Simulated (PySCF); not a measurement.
Isomers of C6H9ClO2. Method used: PBE0-D3(BJ)/def2-SVP geometry optimisation, gas phase (PySCF). Energies are electronic, without zero-point or thermal terms, for one conformer each. No frequencies were run at this level. Point groups hold within 0.08 Å.

Question: Rank from lowest to highest electronic energy at this level (kJ/mol).
A. `[CH3:1][CH:2]([CH3:3])/[CH:4]=[C:5](\[Cl:6])[O:7][CH:8]=[O:9]` with C1–C2–C4–C5 114°, C4–C5–O7–C8 109°, C5–O7–C8–O9 -3°
B. `[CH2:1]=[C:2]([CH2:3][Cl:4])[O:5][C:6](=[O:7])[CH2:8][CH3:9]` with C1–C2–C3–Cl4 -115°, C1–C2–O5–C6 13°, C2–O5–C6–O7 -4°, O5–C6–C8–C9 -178°

Answer: B (0.0), A (26.8).

```
            SMILES      E (Eh)  E rel (kJ/mol)  dipole (D)  point group       A, B, C (MHz)
  C=C(CCl)OC(=O)CC  -843.69399             0.0        1.77           C1  2394, 720.3, 592.9
CC(C)/C=C(\Cl)OC=O  -843.68377            26.8        1.98           C1  2157, 789.5, 719.2
```

Q: As an exercise, what shares would exp(−E/RT) give at 1000 K from these electronic energies alone (no entropy, no degeneracies)?

A: RT = 8.314 kJ/mol: C=C(CCl)OC(=O)CC 96.2 %, CC(C)/C=C(\Cl)OC=O 3.8 %.

Timing: of two timed runs behind this (PBE0-D3(BJ)/def2-SVP geometry optimisation; inputs of 18 atoms), the shorter took 2.6 min of wall time and the longer 3.3 min, on one thread of Arm Neoverse V1 (where recorded). Some hosts were shared with other jobs.
